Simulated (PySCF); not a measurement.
def2 core potentials replace the inner electrons of Sn.

Excitations are Tamm–Dancoff values on a coarser integration grid. The basis has no diffuse functions, so Rydberg states are missing or too high.

(CH2=CHSn)4O6 (charge 0, multiplicity 1)

Level of theory: ωB97X-D3(BJ)/def2-SVP // PBE0-D3(BJ)/def2-SVP (PySCF).

```
Item                                                        Value
-------------------------------------------  --------------------
HOMO                                                    -10.26 eV
dipole moment                                              0.59 D
LUMO                                                      0.59 eV
HOMO–LUMO gap                                            10.85 eV
S1 excitation (TDA)                                       5.81 eV
S1 oscillator strength                                      0.001
brightest of the four lowest singlets (TDA)               6.28 eV
total energy                                        -1620.6668 Ha
cost                                         roughly 3 core-hours
```

Bonded distances (Å): Sn1–O5 1.984, Sn1–O6 1.984, Sn1–O7 1.988, Sn1–C11 2.107, Sn2–O5 1.983, Sn2–O9 1.988, Sn2–O10 1.982, Sn2–C16 2.107, Sn3–O6 1.983, Sn3–O8 1.982, Sn3–O10 1.987, Sn3–C21 2.107, Sn4–O7 1.982, Sn4–O8 1.988, Sn4–O9 1.982, Sn4–C26 2.108, C11–C12 1.335, C11–H13 1.095, C12–H14 1.096, C12–H15 1.097, C16–C17 1.335, C16–H18 1.095, C17–H19 1.096, C17–H20 1.097, C21–C22 1.335, C21–H23 1.095, C22–H24 1.096, C22–H25 1.097, C26–C27 1.335, C26–H28 1.095, C27–H29 1.096, C27–H30 1.097. Bond angles (°): O5–Sn1–O6 103.9, O5–Sn1–O7 105.3, O5–Sn1–C11 116.4, O6–Sn1–O7 105.2, O6–Sn1–C11 116.2, O7–Sn1–C11 108.8, O5–Sn2–O9 105.3, O5–Sn2–O10 103.9, O5–Sn2–C16 116.3, O9–Sn2–O10 105.2, O9–Sn2–C16 108.6, O10–Sn2–C16 116.5, O6–Sn3–O8 103.9, O6–Sn3–O10 105.4, O6–Sn3–C21 116.3, O8–Sn3–O10 105.1, O8–Sn3–C21 116.4, O10–Sn3–C21 108.7, O7–Sn4–O8 105.3, O7–Sn4–O9 103.8, O7–Sn4–C26 116.6, O8–Sn4–O9 105.2, O8–Sn4–C26 108.5, O9–Sn4–C26 116.4, Sn1–O5–Sn2 118.3, Sn1–O6–Sn3 118.3, Sn1–O7–Sn4 117.9, Sn3–O8–Sn4 118.3, Sn2–O9–Sn4 118.3, Sn2–O10–Sn3 117.9, Sn1–C11–C12 118.8, Sn1–C11–H13 119.6, C12–C11–H13 121.6, C11–C12–H14 122.0, C11–C12–H15 121.3, H14–C12–H15 116.7, Sn2–C16–C17 118.7, Sn2–C16–H18 119.7, C17–C16–H18 121.6, C16–C17–H19 121.9, C16–C17–H20 121.4, H19–C17–H20 116.7, Sn3–C21–C22 118.7, Sn3–C21–H23 119.6, C22–C21–H23 121.6, C21–C22–H24 121.9, C21–C22–H25 121.4, H24–C22–H25 116.7, Sn4–C26–C27 118.6, Sn4–C26–H28 119.8, C27–C26–H28 121.6, C26–C27–H29 121.9, C26–C27–H30 121.4, H29–C27–H30 116.7.
